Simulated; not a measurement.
Nudged elastic band run: B$_{10}$N$_{9}$

Input:

```yaml
crystal:
  lattice:
    - [7.53, 0.0, 0.0]
    - [-3.765, 6.521171, 0.0]
    - [0.0, 0.0, 13.0]
  atoms:
    - { symbol: B, position: [0.00305058, 0.00436384, 0.07462177] }
    - { symbol: "N", position: [0.2230237, 0.11572932, 0.07762184] }
    - { symbol: B, position: [0.00125076, 0.33516986, 0.06917116] }
    - { symbol: "N", position: [0.22363236, 0.44638019, 0.06869952] }
    - { symbol: B, position: [-0.00463249, 0.66481535, 0.07583739] }
    - { symbol: "N", position: [0.22111137, 0.77487882, 0.08926975] }
    - { symbol: B, position: [0.33968996, 0.01202183, 0.1015453], spin: 0.06 }
    - { symbol: "N", position: [0.56004247, 0.11573525, 0.07755155] }
    - { symbol: B, position: [0.33469098, 0.33509803, 0.07265489] }
    - { symbol: "N", position: [0.55741761, 0.4474996, 0.07430311] }
    - { symbol: B, position: [0.33679348, 0.66480431, 0.07584751] }
    - { symbol: "N", position: [0.55692046, 0.78023163, 0.07651412] }
    - { symbol: B, position: [0.66865051, 0.00436581, 0.07459928] }
    - { symbol: "N", position: [0.8904983, 0.11366233, 0.06978998] }
    - { symbol: B, position: [0.6677446, 0.33510174, 0.07261496] }
    - { symbol: "N", position: [0.89008862, 0.44638738, 0.06867929] }
    - { symbol: B, position: [0.66792568, 0.6685013, 0.07527536] }
    - { symbol: "N", position: [0.89065912, 0.78023149, 0.07649959] }
    - { symbol: B, position: [0.25601234, 0.84420543, 0.20967324], spin: 0.19 }
magnetization:
  spin_polarized: true
basis:
  ecutwfc: 420.0
kpoints:
  mp_grid: { grid: [2, 2, 1] }
hamiltonian:
  xc: pbe
  dispersion: d3bj
scf:
  occupations: { method: gaussian, width: 0.02 }
  lower_state_search: "off"
neb:
  images: 3
  f_tol: 0.05
  initial_path: idpp
  max_iterations: 80
  optimiser: fire
  spring: 10.0
  final_atoms:
    - { symbol: B, position: [0.00125902, 0.00183465, 0.07527536] }
    - { symbol: "N", position: [0.22399246, 0.11356484, 0.07649959] }
    - { symbol: B, position: [0.00198385, 0.33769916, 0.07459928] }
    - { symbol: "N", position: [0.22383164, 0.44699568, 0.06978998] }
    - { symbol: B, position: [0.00107794, 0.66843509, 0.07261496] }
    - { symbol: "N", position: [0.22342196, 0.77972073, 0.06867929] }
    - { symbol: B, position: [0.32870085, -0.0018513, 0.07583739] }
    - { symbol: "N", position: [0.55444471, 0.10821217, 0.08926975] }
    - { symbol: B, position: [0.33638392, 0.33769719, 0.07462177] }
    - { symbol: "N", position: [0.55635704, 0.44906267, 0.07762184] }
    - { symbol: B, position: [0.3345841, 0.66850321, 0.06917116] }
    - { symbol: "N", position: [0.5569657, 0.77971354, 0.06869952] }
    - { symbol: B, position: [0.67012682, -0.00186234, 0.07584751] }
    - { symbol: "N", position: [0.8902538, 0.11356498, 0.07651412] }
    - { symbol: B, position: [0.6730233, 0.34535518, 0.1015453] }
    - { symbol: "N", position: [0.89337581, 0.4490686, 0.07755155] }
    - { symbol: B, position: [0.66802432, 0.66843138, 0.07265489] }
    - { symbol: "N", position: [0.89075095, 0.78083295, 0.07430311] }
    - { symbol: B, position: [0.58934568, 1.17753878, 0.20967324] }
  order_check: true
```

Command:

```bash
$ dft run input.yaml --threads 2 --pin off --max-ram 5120MiB --backend cpu --events-out ev --progress --plain --runs-dir out
```

Output, in part (warnings, iteration lines):

```
NEB end point (image 0): max|allowed force component| = 7.133e-3 eV/Å (the criterion of neb.relax_end_points is 1.000e-2)
NEB end point (image 4): max|allowed force component| = 7.116e-3 eV/Å (the criterion of neb.relax_end_points is 1.000e-2)
NEB iter   1: max|band force component| = 2.173e0 eV/Å  barrier→ = 0.6552 eV  barrier← = 0.6552 eV  Δτ_max = 0.0319 Å  (88 SCF iters)
NEB iter   2: max|band force component| = 1.546e0 eV/Å  barrier→ = 0.4839 eV  barrier← = 0.4839 eV  Δτ_max = 0.0547 Å  (38 SCF iters)
NEB iter   3: max|band force component| = 9.709e-1 eV/Å  barrier→ = 0.3609 eV  barrier← = 0.3609 eV  Δτ_max = 0.0157 Å  (38 SCF iters)
NEB iter   4: max|band force component| = 8.152e-1 eV/Å  barrier→ = 0.3047 eV  barrier← = 0.3047 eV  Δτ_max = 0.0120 Å  (33 SCF iters)
NEB iter   5: max|band force component| = 7.327e-1 eV/Å  barrier→ = 0.2834 eV  barrier← = 0.2834 eV  Δτ_max = 0.0227 Å  (31 SCF iters)
NEB iter   6: max|band force component| = 5.444e-1 eV/Å  barrier→ = 0.2560 eV  barrier← = 0.2560 eV  Δτ_max = 0.0299 Å  (32 SCF iters)
NEB iter   7: max|band force component| = 3.971e-1 eV/Å  barrier→ = 0.2276 eV  barrier← = 0.2276 eV  CI = image 2  Δτ_max = 0.0323 Å  (35 SCF iters)
NEB iter   8: max|band force component| = 3.082e-1 eV/Å  barrier→ = 0.2182 eV  barrier← = 0.2182 eV  CI = image 1  Δτ_max = 0.0296 Å  (36 SCF iters)
[... lines left out ...]
```

The run converged. The profile has 2 maxima (images 1, 3) with wells between them (image 2): this band takes more than one step, which may be the mechanism or a detour left from its start path. By the program's own check the climbing image is a first-order saddle point (lowest curvatures found: -1.01 and 0.98 eV/Å²). Limits of this set-up: coarse k mesh, slab without dipole correction, a typed lattice constant that wasn't relaxed here.

Final band (atoms are numbered from 1 in the order of the input):

```json
{"image": "0", "path coordinate (Å)": "0.00", "energy (eV)": "0.000", "N6–B19 (Å)": "1.63", "B7–B19 (Å)": "1.78", "N8–B19 (Å)": "2.77"}
{"image": "1", "path coordinate (Å)": "0.95", "energy (eV)": "0.234", "N6–B19 (Å)": "2.28", "B7–B19 (Å)": "1.89", "N8–B19 (Å)": "2.27"}
{"image": "2", "path coordinate (Å)": "1.66", "energy (eV)": "0.042", "N6–B19 (Å)": "2.68", "B7–B19 (Å)": "1.79", "N8–B19 (Å)": "1.70"}
{"image": "3", "path coordinate (Å)": "2.36", "energy (eV)": "0.111", "N6–B19 (Å)": "2.99", "B7–B19 (Å)": "1.91", "N8–B19 (Å)": "1.68"}
{"image": "4", "path coordinate (Å)": "3.06", "energy (eV)": "0.000", "N6–B19 (Å)": "3.42", "B7–B19 (Å)": "2.46", "N8–B19 (Å)": "1.63"}
```

The run took 40 min on 2 threads of Arm Neoverse V2, on a shared host, peak memory 2 GiB.
